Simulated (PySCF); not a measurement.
## Two-component Hartree-Fock for Db⁷⁹⁺ (dubnium, charge +79)

Start: [Ar] 3d8; 3d3/2 filled at m_j = -3/2, -1/2, +1/2, +3/2; 3d5/2 filled at m_j = -1/2, +1/2, +3/2, +5/2. Calculated with PySCF 2.14 in an even-tempered Gaussian basis (15 s from 32 bohr⁻², ratio 2.8; 13 p from 42 bohr⁻², ratio 2.8; 8 d from 42 bohr⁻², ratio 2.8; 3 f from 140 bohr⁻², ratio 3): generalised Hartree-Fock with the X2C-1e Hamiltonian and a Gaussian nucleus; one run each with spin-orbit coupling (SO) switched off, then screened by Boettger's factors.

```
spinor shell  electrons  ε, spin-free (eV)  ε, screened SO (eV)  weight of nominal j (screened SO)  rms radius, screened SO (bohr)
       1s1/2          2          -168140.6            -167951.5                              1.000                          0.0122
       2s1/2          2           -38201.8             -38140.3                              1.000                          0.0498
       2p1/2          2           -31380.8             -37176.1                              1.000                          0.0411
       2p3/2          4           -31380.8             -29558.3                              1.000                          0.0523
       3s1/2          2           -14155.3             -14137.4                              1.000                           0.126
       3p1/2          2           -12246.8             -13727.3                              1.000                           0.118
       3p3/2          4           -12246.8             -11760.9                              1.000                           0.139
       3d3/2          4           -10989.9             -11205.4                              0.999                           0.118
       3d5/2          4           -10989.9             -10837.8                              1.000                           0.123
```

| quantity | spin-free | screened SO |
| --- | --- | --- |
| E (hartree) | -32650.56726 | -32871.95197 |
| M_J | 4 | 4 |
| ⟨J²⟩ | 20.000 | 20.000 |
| ⟨L²⟩ | 12.000 | 13.735 |
| ⟨S²⟩ | 2.000 | 1.973 |

Each row is a mean over spinors that exchange with the open shell spreads, by up to 56.600 eV (3p3/2).

Breit and QED terms are absent; they matter most for the inner s and p1/2 levels.

Densities and radii are taken from the X2C orbitals without a picture-change correction, which distorts them close to the nucleus.

Without spin-orbit coupling the j labels of p, d and f shells carry no meaning; the spin-free column gives the mean over the occupied spinors of each nl shell.

Cost: of two timed runs behind this, the shorter took 7.1 s of wall time and the longer 13 s, on one thread of Arm Neoverse V1. The hosts were shared with other jobs. Work shared with other runs, such as the integrals, isn't counted.
